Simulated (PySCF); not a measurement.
Computed properties of C2H5O2, SMILES CC(O)=[OH+], charge +1

C2H5O2, SMILES CC(O)=[OH+], charge +1. Coordinates come from a B3LYP-D3(BJ)/def2-SVP optimisation. The isomer is the one that the SMILES or the coordinates give; other isomers of the formula were not compared. Other conformers were not sampled. All values are computed for the isolated molecule unless a solvent is named; none is compared with measurement here.

**Structure.** All 21 harmonic modes at B3LYP-D3(BJ)/def2-SVP (PySCF) are real, so it is a minimum. With heavy atoms numbered as in [CH3:1][C:2](=[OH+:3])[OH:4], the shortest bond between them is C2–O3 at 1.275 Å and the longest C1–C2 at 1.477 Å.

**Vibrations.** The strongest infrared lines (harmonic, unscaled, degenerate partners summed) lie at 3640 cm⁻¹ (306 km/mol, H 94 %), 1578 cm⁻¹ (280 km/mol, C 69 %, O 19 %, H 12 %), 1674 cm⁻¹ (276 km/mol, C 70 %, O 22 %, H 8 %). The softest mode is at 47 cm⁻¹ and the zero-point energy is 46.4 kcal/mol.

**Electronic structure.** M06-2X/def2-TZVPD (PySCF) places the frontier levels at -18.70 and -6.32 eV, a gap of 12.38 eV and a mean polarisability of 30.2 bohr³. PBE/def2-TZVPD (PySCF) at the same geometry gives -15.42 and -8.50 eV, so its gap is 5.46 eV narrower. An orbital gap is neither the optical nor the fundamental gap.

**Excitations.** TDA-CAM-B3LYP/def2-SVPD (PySCF) has S1 at 8.07 eV (154 nm, f = 0.001, dark); the most intense of the 10 singlets computed lies at 9.03 eV (f = 0.24). T1 (TDA) is at 6.67 eV, 1.40 eV under S1. TDA-PBE/def2-SVPD (PySCF) puts S1 at 7.17 eV. No vertical singlet excitation falls in the visible range (under 3.1 eV).

**NMR.** GIAO shifts at PBE0/pcSseg-1 (PySCF) (non-relativistic, atoms alike by connectivity averaged): ¹³C from 24.7 to 204.4 ppm against TMS; ¹H from 3.6 to 9.6 ppm against TMS.
